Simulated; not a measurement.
System: GeI, charge 1, singlet. GeI+ (parent SMILES [Ge][I], singlet).
B3LYP-D3(BJ)/def2-TZVP minimum from the program:
```xyz
2

Ge     0.0000     0.0000    -1.5094
I      0.0000     0.0000     0.9113
```
Charge +1, spin multiplicity 1.

Total energies in def2-TZVPP, 10 correlated electrons, 23 frozen orbitals. Open shells are spin-unrestricted; no spin-orbit coupling. Correlated methods leave the cores frozen (noble-gas shells, and filled d and f shells in the p block). Past Kr the def2 sets carry scalar-relativistic core potentials. Spin-orbit terms, left out, reach several kcal/mol for Br and I, and more for heavier atoms. The T1 diagnostic of GeI+ (parent SMILES [Ge][I], singlet) is 0.027 from CCSD and 0.030 from CCSDT. The spin of GeI+ (parent SMILES [Ge][I], singlet) was assumed, and the state is the lowest solution found for it.

```csv
method,program,energy (Eh),minus CCSDT(Q) (mEh)
HF,unnamed code,-2371.79304,239.90
MP2,unnamed code,-2371.99576,37.18
CCSD,unnamed code,-2372.01838,14.56
CCSD(T),unnamed code,-2372.03087,2.07
CCSDT(Q),unnamed code,-2372.03294,0.00
```

Rough core times of the program's runs on a shared machine: CCSD(T) under 20 s, CCSDT(Q) 2 min.
